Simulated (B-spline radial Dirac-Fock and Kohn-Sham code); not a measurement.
# Ionisation of each subshell: V³⁺

System: V³⁺, configuration [Ar] 3d2, inside a Watson sphere of charge -3 and radius 2.7 Å (a model of the Madelung potential; inside it an electron's potential energy is raised by 16.0 eV); nuclear rms radius 3.6002 fm (A = 51).

These are calculated numbers from a radial finite-basis atomic code; the model is Dirac-Fock (average of configuration) total-energy differences with a finite nucleus, the Breit interaction including its frequency dependence, and self-energy and vacuum-polarisation corrections. Electron correlation is not included. Energies are counted from the vacuum level.

All terms are in eV, carry their sign (relaxation lowers the binding energy) and add up to the binding energy; ⟨r⟩ is the mean radius of the orbital in the initial state.

```csv
subshell,−ε (Koopmans),relaxation,Breit,self-energy,vacuum polarisation,binding energy,⟨r⟩ (bohr)
1s,5541.8,-34.61,-5.23,-2.56,0.20,5499.6,0.066
2s,677.2,-12.28,-0.31,-0.24,0.02,664.4,0.306
2p1/2,570.5,-13.69,-0.54,0.04,0.00,556.3,0.271
2p3/2,563.3,-13.54,-0.33,0.02,0.00,549.4,0.274
3s,105.7,-2.12,-0.03,-0.03,0.00,103.5,0.937
3p1/2,73.22,-1.98,-0.05,0.00,0.00,71.20,0.992
3p3/2,72.30,-1.94,-0.03,0.00,0.00,70.34,0.999
3d,29.83,-1.31,0.01,0.00,0.00,28.53,1.169
```

For the deepest level, K (1s), the Breit terms make up -0.095 % of the binding energy, QED -0.043 % and orbital relaxation -0.629 %.
